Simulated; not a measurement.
Values are calculated unless marked as measured or tabulated.
Excited configurations of Hs III: one electron is placed in a higher orbital outside [Rn] 5f14 6d4 7s1. The ground configuration is [Rn] 5f14 6d5 7s1. Code: a radial shooting solver on a logarithmic mesh with Libxc functionals. Model: scalar-relativistic Kohn-Sham, PBEsol, spin-unpolarised, spherical densities, finite nucleus; Fermi nuclear charge, rms radius 5.97 fm (estimated from 0.836 A^(1/3) + 0.57 fm). Excitation = E - E(ground); binding = E(ion) - E, where the ion is the core of charge +3; n* = 3/sqrt(2 binding) in atomic units, and the quantum defect is n - n*.

| outer orbital | excitation (eV) | binding (eV) | n* | quantum defect | eigenvalue (eV) | <r> (bohr) |
|---|---|---|---|---|---|---|
| 6f | 19.978 | 8.542 | 3.786 | 2.214 | -6.499 | 4.930 |
| 7p | 9.889 | 18.631 | 2.564 | 4.436 | -15.431 | 3.261 |
| 7d | 17.860 | 10.660 | 3.389 | 3.611 | -8.762 | 4.979 |
| 7f | 22.817 | 5.703 | 4.634 | 2.366 | -4.684 | 8.954 |

The Delta-SCF ionisation energy is 28.520 eV (NIST Atomic Spectra Database: 29.3 eV, semi-empirical). Self-interaction in the functional shifts the binding energies and quantum defects, so they are the method's values and not measured ones. Spin polarisation and multiplet splitting are left out, so open shells lie too high by an amount that depends on their filling. Spin-orbit splitting is averaged out at the scalar-relativistic level.

Beside tabulated values, note that spin-unpolarised runs miss the spin-polarisation part of the exchange energy of open shells, and scalar-relativistic runs lack spin-orbit coupling.

Timing: 6 timed runs behind this needed 0.19 to 0.23 s of wall time each (median 0.21 s), on one thread (processor not recorded).
